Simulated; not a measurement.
The numbers below are computed, except where a source is named.
Level of theory: scalar-relativistic Kohn-Sham, LDA (Slater exchange, VWN5 correlation), spin-polarised, spherical densities, finite nucleus; open shells are filled with parallel spins first (spin-orbit coupling, left out, can overturn this in heavy ions); Fermi nuclear charge, rms radius of each element as measured or else 0.836 A^(1/3) + 0.57 fm (a radial shooting solver on a logarithmic mesh with Libxc functionals). Response by self-consistent Sternheimer equations with the Hartree and adiabatic LDA kernel, the relativistic mass of each level held fixed and spin-orbit coupling left out. For heavy and open-shell atoms this level of theory can miss by tens of per cent. Rank Es, Cd2+, Rh, Bh+, Bi3+, K+ (NIST ground configurations) by static dipole polarisability, largest first.

Answer. Es 113.6, Rh 51.31, Bh+ 31.19, Bi3+ 9.387, K+ 5.741, Cd2+ 5.672 bohr^3.

Run times: 6 timed runs behind this needed 0.92 to 4.5 s of wall time each (median 2.7 s), on one thread (processor not recorded).
